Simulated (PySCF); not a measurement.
System: C4H5FO, net charge 0, singlet state. 
Coordinates optimised at B3LYP-D3(BJ)/def2-TZVP (unnamed code):
```
C
C 1 1.3303
F 2 1.3136 1 138.47
O 2 1.3630 3 119.13 1 -180.00
C 1 1.4797 2 139.49 3 0.00
H 5 1.0904 1 110.34 2 0.00
H 5 1.0939 6 107.69 1 122.30
H 5 1.0939 6 107.69 7 115.40
C 4 1.4931 2 84.48 3 180.00
H 9 1.0891 4 109.25 2 -118.60
H 9 1.0891 10 111.98 4 121.16
```
Charge 0, spin multiplicity 1.

Dispersion corrections to the total energy (kcal/mol) from the dftd3 and dftd4 libraries through PySCF: D3(BJ) without and D4 with the three-body term, each with the damping fitted for the functional named.

```
functional      D3(BJ)          D4
----------  ----------  ----------
TPSS             -5.64       -6.28
B2GP-PLYP        -2.50  (withheld)
CAM-B3LYP        -3.35  (withheld)
TPSSh            -5.14       -5.71
BLYP             -9.46      -10.43
B2PLYP           -3.46       -3.24
revPBE      (withheld)      -16.21
```

**Question.** Some entries are withheld; supply them.

**Answer.** 
- B2GP-PLYP, D4: -1.93
- CAM-B3LYP, D4: -3.86
- revPBE, D3(BJ): -11.80
